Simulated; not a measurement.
Reactions of B2H4O (`BOB`).

Program: an electronic-structure code. Geometries: PBE0-D4/def2-TZVP. ΔE: electronic, gas phase. CCSD(T)/CBS is the MP2 limit (def2-TZVPP, def2-QZVPP) plus CCSD(T) − MP2 in def2-TZVPP, frozen cores. Small cases extrapolate CCSD(T) itself. Functionals use def2-TZVPP. B3LYP here is the variant with VWN-RPA as its local correlation; programs differ in this. Open shells (•) are unrestricted, without spin–orbit coupling. Spin–orbit coupling would lower the free atoms: a little for B, O. Each species was taken in one conformer, which may not be the lowest.

```tsv
reaction	B3LYP-D4 (eV)	B2PLYP (eV)	CCSD(T)/CBS(def2) (eV)
`BOB` → 2 B• + 4 H• + O•	27.56	27.33	27.24
`BOB` + `B[SiH2]F` → `BB[SiH2]F` + `BO`	0.89	0.97	0.97
`BOB` + `[OH][AlH][CH2]S` → `B[O][AlH][CH2]S` + `BO`	-0.38	-0.34	-0.31
`BOB` + `N=C(O)[SiH3]` → `B[SiH2]C(=N)O` + `BO`	1.52	1.56	1.51
`BOB` + `[AlH2][O]/C=N\[SiH3]` → `BOB[SiH3]` + `N=C[O][AlH2]`	0.74	0.76	0.71
`BOB` + `BNC` → `BN(B)C` + `BO`	0.14	0.15	0.11
`BOB` + `[NH2][AlH2]` → `B[NH][AlH2]` + `BO`	-0.20	-0.19	-0.19
```

Largest T1 diagnostic: 0.015, for `N=C[O][AlH2]`.

Extrapolated directly: `BOB` → 2 B• + 4 H• + O•.

Wall-clock times of runs on species here (5 to 11 atoms): PBE0-D4/def2-TZVPP single point (15 runs), 0.65 to 5.5 s each; PBE0-D4/def2-TZVP vibrational analysis (12 runs), 13 s to 2.5 min each. They ran on 2 to 4 threads of various AMD EPYC, Arm Neoverse and Intel Xeon processors (where recorded). Some hosts were shared, and the program was a development build.
